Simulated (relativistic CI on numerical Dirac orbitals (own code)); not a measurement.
One change at a time: Mt37+

Base calculation: Dirac-Coulomb-Breit CI, orbitals from a KLI potential per configuration, QED by a radiative potential, unscaled Slater integrals.

CI space (outside the closed core [Kr] 4d10 4f14): 5s2.5p6.5d4, 5s2.5p6.5d3.5f, 5s2.5p5.5d5, 5s2.5p6.5d3.5g, 5s2.5p6.5d3.6s, 5s2.5p5.5d4.5f, 5s.5p6.5d5, 5s2.5p6.5d2.5f.6s, 5s2.5p6.5d3.6p, 5s2.5p5.5d4.5g, 5s.5p6.5d4.5f, 5s2.5p6.5d2.5f.5g, 5s2.5p6.5d2.6s.6p, 5s2.5p6.5d3.6d, 5s2.5p6.5d3.7s, 5s2.5p6.5d2.6s2, 5s2.5p6.5d.5f.6s2, 5s2.5p6.5d.5g.6s2, 5s2.5p5.5d2.5f.6s2, 5p6.5d6, 5p5.5d7, 5p5.5d6.5f. Double excitations out of closed p, d and f shells are left out; levels of such configurations are missing from the list, as are those of other unlisted configurations, and high levels can miss mixing partners. These lack a partner that the ground configuration has and come out too high: 5s2.5p5.5d4.5g.

Variants: (1) configuration mixing switched off. Shifts of the energy above 5s2.5p6.5d4 3P_0, in cm⁻¹, for the lowest level and the first level of each name with at least 55 % of one term (blank where a level changes its place among those of its configuration and J or its character, or is not in the variant):

```
           Level    Base   Δ(1)
5s2.5p6.5d4 3P_0       0      0
5s2.5p6.5d4 5D_0  513045  +1086
5s2.5p6.5d4 3H_5  535076  +5489
5s2.5p6.5d4 1I_6  544237  +6560
5s2.5p6.5d4 3G_5  811590  +5168
5s2.5p6.5d4 3H_6  813472  +6104
5s2.5p6.5d4 3P_1  877508  +1566
5s2.5p6.5d4 1G_4  881508  +1848
```

At this charge energies of transitions that change n are usually good to better than 1 %, and those within a shell (Δn = 0) to a few per cent. Terms inside the open d or f shell come out 10 to 20 % too wide with unscaled integrals.

Ionisation energy from the two ground configurations alone: base 1310.83 eV. The NIST ASD value (theoretical) is 1311 eV.

LS names give the leading component of a level, which can be under half, so a name can repeat, a term be missing and a line seem to break the LS rules.

Time and hardware: of two timed runs behind this, the shorter needed 21 s of wall time and the longer 22 s, on one thread of AMD EPYC 7R43 (Zen 3). The hosts were shared with other jobs.
